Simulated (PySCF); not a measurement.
# Electron correlation in Rn²⁺ (radon, charge +2)

[Xe] 4f14 5d10 6s1 6p5, high-spin 3P determinant (an excited configuration). Computed with PySCF 2.14 in aug-cc-pwCVTZ-PP with ECP60MDF, with scalar relativity through the core potential. Frozen: 5s2 5p6 5d10; 6 electrons correlated.

MP2 pair energies summed by pair of shells (mhartree):

```csv
pair,energy,share (%)
6p-6p,-106.03,88.5
6s-6p,-13.74,11.5
```

Total MP2 correlation energy: -119.78 mhartree.

Same-spin part -20.46 and opposite-spin part -99.32 mhartree; SCS-MP2 scales them by 1/3 and 6/5 to -126.00 mhartree.
